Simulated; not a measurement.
Species: GaH (charge 0, triplet). The triplet is an excited state; the ground state is the closed-shell singlet, whose electron affinity is much smaller than the values below. 
Coordinates optimised at B3LYP-D3(BJ)/def2-TZVP:
SMILES: [GaH]
```xyz
2

Ga     0.0000     0.0000    -0.0508
H      0.0000     0.0000     1.5741
```
Charge 0, spin multiplicity 3.

Wanted: vertical electron affinity (to the doublet state of charge -1; a negative value means that the extra electron is unbound and the number depends on the basis; each state is the SCF solution reached for its spin), in eV. Cores are frozen in MP2, double hybrids, RPA and coupled cluster. Open shells: UHF or UKS. Spin-orbit coupling is left out. The frozen core is the preceding noble-gas configuration, with the filled d and f shells of earlier blocks. Non-relativistic. Only the aug- sets hold the full diffuse shells that anions need, so the other rows hang on the basis. CBS marks a two-point X^-3 extrapolation of the correlation energy; Hartree-Fock from the larger set. The bracket is a focal-point correction in the basis named.

```json
[
 {"level": "HF/def2-QZVPPD", "program": "unnamed code", "vertical electron affinity (eV)": "1.02"},
 {"level": "wB97M-V/def2-TZVPD", "program": "unnamed code", "vertical electron affinity (eV)": "(withheld)"},
 {"level": "B2PLYP/def2-TZVPD", "program": "unnamed code", "vertical electron affinity (eV)": "(withheld)"},
 {"level": "SCS-MP2/aug-cc-pVDZ", "program": "unnamed code", "vertical electron affinity (eV)": "1.89"},
 {"level": "SCS-MP2/def2-TZVPPD", "program": "unnamed code", "vertical electron affinity (eV)": "1.70"},
 {"level": "SCS-MP2/def2-QZVPPD", "program": "unnamed code", "vertical electron affinity (eV)": "(withheld)"},
 {"level": "CCSD(T)/def2-SVPD", "program": "unnamed code", "vertical electron affinity (eV)": "1.66"},
 {"level": "RI-MP2/CBS(aug-cc-pVTZ,aug-cc-pVQZ)+[CCSD(T)-MP2]/aug-cc-pVDZ", "program": "unnamed code", "vertical electron affinity (eV)": "2.17"},
 {"level": "RI-MP2/CBS(def2-TZVPPD,def2-QZVPPD)+[CCSD(T)-MP2]/def2-QZVPPD", "program": "unnamed code", "vertical electron affinity (eV)": "2.02"},
 {"level": "CCSD(T)/CBS(aug-cc-pVTZ,aug-cc-pVQZ)", "program": "unnamed code", "vertical electron affinity (eV)": "2.11"}
]
```

Task: Complete the blanks.

Result: 
- wB97M-V/def2-TZVPD, vertical electron affinity (eV): 1.94
- B2PLYP/def2-TZVPD, vertical electron affinity (eV): 1.85
- SCS-MP2/def2-QZVPPD, vertical electron affinity (eV): 1.91
